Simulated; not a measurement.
Consider the hydrogenolysis of a B–F bond: `C[Se]B(F)F` + H₂ → `C[Se]BF` + H–F.

Isolated molecules relaxed with PBE0-D4/def2-TZVP; ΔE leaves out vibrations. CCSD(T)/CBS is the MP2 limit (def2-TZVPP, def2-QZVPP) plus CCSD(T) − MP2 in def2-TZVPP, frozen cores. This one scheme is used for every species. Functionals use def2-TZVPP. For Se outer-core shells are correlated without core-valence functions, which leaves a few kJ/mol of doubt a bond. Scalar relativity is left out up to krypton. Each species was taken in one conformer, which may not be the lowest.

```tsv
level	ΔE (kJ/mol)
PBE-D4	119.8
BLYP-D4	126.2
ωB97X-V	124.3
ωB97M-V	125.7
PBE0	117.1
RPA@PBE/def2-TZVPP	117.4
MP2/def2-SVP	140.9
HF/CBS(def2)	123.5
```

Problem. What does CCSD(T)/CBS give? (An estimate is asked.)

Solution. Computed: +116.6 kJ/mol. The listed levels differ from it by 3.2, 9.6, 7.7, 9.1, 0.5, 0.8, 24.3, 6.9 kJ/mol.

Largest T1 diagnostic among the species: 0.012.

The D4 term adds +3.1 kJ/mol with B3LYP and +1.6 kJ/mol with PBE0; it sums over pairs of atoms, weighted by their polarisabilities, and B3LYP, whose exchange is more repulsive, gets the larger term. Leaving LDA and LC-ωPBE aside and taking each functional with its dispersion term where it has one, the values, not all of them listed here, spread over 13.2 kJ/mol, from HSE06-D4 to B97M-V. LDA lies +6.9 kJ/mol from PBE without D4. From r2SCAN to r2SCAN0 (25 % exact exchange), in def2-TZVPP and without D4, ΔE moves by −3.7 kJ/mol.

B3LYP here is the variant with VWN-RPA as its local correlation; programs differ in this.

CCSD(T)/CBS has its own doubt, a few kJ/mol and more with outer-core shells, so smaller differences from it don't rank the levels.

Wall times of runs on species here (2 to 8 atoms): CCSD(T)/def2-QZVPP single point (2 runs), 0.15 to 0.75 s each on 2 threads; LC-wPBE/def2-TZVPP single point, 2.2 s on 4 threads; wB97M-V/def2-TZVPP single point (4 runs), 0.15 to 9 s each on 2 to 4 threads; PBE0-D4/def2-TZVP vibrational analysis (4 runs), 0.15 s to 1.8 min each on 2 to 4 threads. The processor was Arm Neoverse V1 (where recorded). Some hosts were shared, so the times are rough. The program was a development build.
